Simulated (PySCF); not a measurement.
# Electron correlation in At (astatine, neutral)

[Xe] 4f14 5d10 6s2 6p5, 2P determinant. Computed with PySCF 2.14 in aug-cc-pVDZ-PP with ECP60MDF (5s4p3d, 32 functions), with a scalar-relativistic core potential. Frozen: 5s2 5p6 5d10; 7 electrons correlated.

MP2 pair energies summed by pair of shells (mhartree):

```json
{"pair": "6p-6p", "energy": "-47.89", "share (%)": "67.6"}
{"pair": "6s-6p", "energy": "-19.39", "share (%)": "27.4"}
{"pair": "6s-6s", "energy": "-3.52", "share (%)": "5.0"}
```

Total MP2 correlation energy: -70.80 mhartree.

Same-spin part -18.39 and opposite-spin part -52.40 mhartree; SCS-MP2 scales them by 1/3 and 6/5 to -69.01 mhartree.

| level | correlation energy (mhartree) |
| --- | --- |
| CCSD | -82.08 |
| (T) | -1.21 |
| CCSD(T) | -83.29 |

Diagnostics: T1 = 0.0081, D1 = 0.0162, largest double amplitude 0.032.

Spin-orbit coupling, absent here, splits the open shell strongly.

Cost of the coupled-cluster step: 0.19 s of wall time on 1 thread of Neoverse-V2 (shared host), for 7 correlated electrons.

Iterations:

```
CC2 = 0
CCSD nocc = (np.int64(4), np.int64(3)), nmo = (23, 23)
frozen orbitals [[0, 1, 2, 3, 4, 5, 6, 7, 8], [0, 1, 2, 3, 4, 5, 6, 7, 8]]
max_cycle = 100
direct = 0
conv_tol = 1e-08
conv_tol_normt = 1e-06
diis_space = 8
diis_start_cycle = 0
Init t2, MP2 energy = -0.0707956761478669
Init E_corr(UCCSD) = -0.0707956761480825
cycle = 1  E_corr(UCCSD) = -0.0795821114647635  dE = -0.00878643532  norm(t1,t2) = 0.0361111
cycle = 2  E_corr(UCCSD) = -0.0813538700197019  dE = -0.00177175855  norm(t1,t2) = 0.0111707
cycle = 3  E_corr(UCCSD) = -0.0821010322544337  dE = -0.000747162235  norm(t1,t2) = 0.00447878
cycle = 4  E_corr(UCCSD) = -0.0820825708637953  dE = 1.84613906e-05  norm(t1,t2) = 0.000753877
cycle = 5  E_corr(UCCSD) = -0.082081009705211  dE = 1.56115858e-06  norm(t1,t2) = 0.000279166
cycle = 6  E_corr(UCCSD) = -0.0820825477443322  dE = -1.53803912e-06  norm(t1,t2) = 8.4923e-05
cycle = 7  E_corr(UCCSD) = -0.0820823949997073  dE = 1.52744625e-07  norm(t1,t2) = 1.97503e-05
cycle = 8  E_corr(UCCSD) = -0.0820824892388922  dE = -9.42391849e-08  norm(t1,t2) = 3.6903e-06
cycle = 9  E_corr(UCCSD) = -0.0820824837894821  dE = 5.44941016e-09  norm(t1,t2) = 7.17538e-07
UCCSD converged
E(UCCSD) = -261.4363960628045  E_corr = -0.08208248378948206
UCCSD(T) correction = -0.00120985794415424
```
